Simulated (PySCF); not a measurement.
## Spin–spin couplings to the heavy atom in `InChI=1S/C4H8Se/c1-4(2)3-5/h3-4H,1-2H3`

Geometry:
```tsv
atom	x (Å)	y (Å)	z (Å)
C1	-0.488	1.329	0.379
C2	0.139	0.029	-0.133
C3	-0.747	-1.179	0.184
C4	1.487	-0.157	0.485
Se5	3.023	-0.254	-0.351
H6	-0.623	1.304	1.472
H7	-1.478	1.478	-0.079
H8	0.140	2.198	0.132
H9	0.273	0.100	-1.224
H10	-0.312	-2.108	-0.214
H11	-1.743	-1.046	-0.264
H12	-0.881	-1.301	1.271
H13	1.476	-0.239	1.584
```

Method: indirect couplings at PBE0/pcJ-1 (dyall-v2z on Se), no solvent, Gaussian nuclear model, PBE0-D3(BJ)/def2-SVP geometry; PySCF 2.14 with density-fitted X2C routines. A triplet lies low, so the couplings hang strongly on the functional.

Non-relativistic values:
```csv
coupling,atoms,J (Hz)
"1J(77Se,13C)",Se5 – C4,-223.3
"2J(77Se,13C)",Se5 – C2,-10.1
"2J(77Se,1H)",Se5 – H13,4.1
"3J(77Se,13C)",Se5 – C1/C3,0.3
"3J(77Se,1H)",Se5 – H9,1.4
```

Question: What do two-component X2C with spin–orbit coupling give?

Answer: 
```json
{"coupling": "1J(77Se,13C)", "atoms": "Se5 – C4", "with spin–orbit (Hz)": "-251.3"}
{"coupling": "2J(77Se,13C)", "atoms": "Se5 – C2", "with spin–orbit (Hz)": "-16.6"}
{"coupling": "2J(77Se,1H)", "atoms": "Se5 – H13", "with spin–orbit (Hz)": "-5.3"}
{"coupling": "3J(77Se,13C)", "atoms": "Se5 – C1/C3", "with spin–orbit (Hz)": "4.3"}
{"coupling": "3J(77Se,1H)", "atoms": "Se5 – H9", "with spin–orbit (Hz)": "1.5"}
```

The largest listed coupling, 1J(77Se,13C), ends at 1.13 times its non-relativistic value. Equivalent partners are averaged, as under fast rotation.

Time and hardware: of two timed runs behind this (inputs of 13 atoms), the shorter needed 1.7 min of wall time and the longer 2.3 min, on one thread of Arm Neoverse V2. The hosts were shared with other jobs.
